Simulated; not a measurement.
H3SSi, SMILES `[SiH3][S+]` (charge 1, multiplicity 3).

Cartesian coordinates (Å):
```xyz
5

Si    -0.2769     0.0137     0.0044
S      1.9588    -0.0971    -0.0314
H     -0.6248    -0.9099    -1.0939
H     -0.4943     1.4514    -0.2533
H     -0.5629    -0.4581     1.3742
```
Charge +1, spin multiplicity 3.

Frozen-core energies in cc-pVDZ from the program at a geometry from B3LYP-D3(BJ)/def2-TZVP; the HF reference has <S^2> = 2.01 and the T1 diagnostic is 0.018.

| level | energy (Ha) |
|---|---|
| HF | -687.89752 |
| MP2 | -688.07893 |
| CCSD | -688.12255 |

Problem. Estimate the energies of CCSD(T), CCSDT and CCSDT(Q), and give each level's difference from CCSDT(Q).

Solution. 
| level | energy (Ha) | difference from CCSDT(Q) (mHa) |
|---|---|---|
| MP2 | -688.07893 | 49.98 |
| CCSD | -688.12255 | 6.37 |
| CCSD(T) | -688.12749 | 1.42 |
| CCSDT | -688.12865 | 0.26 |
| CCSDT(Q) | -688.12892 | 0.00 |
